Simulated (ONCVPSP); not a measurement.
**What one change does to a pseudopotential (curium, ONCV)**

```json
{
 "Element": "curium",
 "Generator": "ONCVPSP 4.0.1",
 "Type": "optimised norm-conserving Vanderbilt (ONCV)",
 "Functional": "LDA (Perdew-Wang 92)",
 "Relativity": "scalar-relativistic",
 "Frozen core": "[Xe] 4f14 5d10",
 "Valence charge": "18",
 "Reference configuration": "5f7 6s2 6p6 6d2 7s1",
 "Partial waves": "6s+7s: rc 2.05 bohr, ncon 4, nbas 8, qcut 5.1 1/bohr, 2 projectors; 6p: rc 2.20 bohr, ncon 4, nbas 8, qcut 6.6 1/bohr, 2 projectors, debl 2 Ha; 6d: rc 2.55 bohr, ncon 4, nbas 8, qcut 3.6 1/bohr, 1 projector; 5f: rc 1.55 bohr, ncon 4, nbas 8, qcut 9.7 1/bohr, 2 projectors, debl 0.5 Ha",
 "Local potential": "polynomial inside 1.05 bohr (lpopt 5, dvloc0 0 Ha)",
 "Core correction": "Teter function, fcfact 5, rcfact 1.6"
}
```

Change: f: qcut 12.7.

Cutoffs: the cutoffs (Ha) at which the residual kinetic energy of the hardest occupied pseudo-wave falls to 1 and 0.1 mHa per electron; they do not see the model core or the augmentation charge, which bear on the density cutoff. Errors are all-electron minus pseudo energies relative to the spin-unpolarised reference configuration.

**Question.** How do hardness, ghosts and transferability respond?

**Answer.** The potential gets harder (42 Ha and 50 Ha → 55 Ha and 63 Ha); both files keep a bound ghost (d, p, s); the errors of the 3 common tests hardly move; the range in which the f phases agree widens (upper end 3.5 → at the end of the scan). The waves are optimised to have the least kinetic energy above qcut, so the cutoff follows it (qcut²/2 in Ha).

```tsv
quantity	base	changed
cutoff, loose	42 Ha	55 Ha
cutoff, tight	50 Ha	63 Ha
loose cutoff by channel	s 11 Ha, p 14 Ha, d 5.3 Ha, f 42 Ha	s 11 Ha, p 14 Ha, d 5.3 Ha, f 55 Ha
bound ghosts	s, p, d	s, p, d
GHOST(+) flags under 300 eV	none	none
tests with a reliable result	3 of 4	3 of 4
error for 5f7 6s2 6p6 6d1 7s2, meV [ΔE -2.59 eV]	-2.7	-2.9
error for 5f7 6s2 6p6 6d1 7s1, meV [ΔE 4.78 eV]	-4.3	-4.5
error for 5f7 6s2 6p6 6d1 7s0, meV [ΔE 17.92 eV]	-11	-11
s: phases at 2.08 bohr within 0.05 rad from the reference energy up to (Ha; the scan ends near 5)	to the end of the scan	to the end of the scan
p: phases at 2.23 bohr within 0.05 rad from the reference energy up to (Ha; the scan ends near 5)	to the end of the scan	to the end of the scan
d: phases at 2.59 bohr within 0.05 rad from the reference energy up to (Ha; the scan ends near 5)	to the end of the scan	to the end of the scan
f: phases at 1.57 bohr within 0.05 rad from the reference energy up to (Ha; the scan ends near 5)	3.5	to the end of the scan
rms error of d²Exc/dni dnj with the model core, mHa	1.65	1.61
```

 A true bound ghost makes a file unfit for plane-wave use even where its test errors are small: the radial tests pick states by their node count and pass the ghost by.

Of two timed runs behind this, the shorter took 10 s of wall time and the longer 11 s, on one thread (processor not recorded).
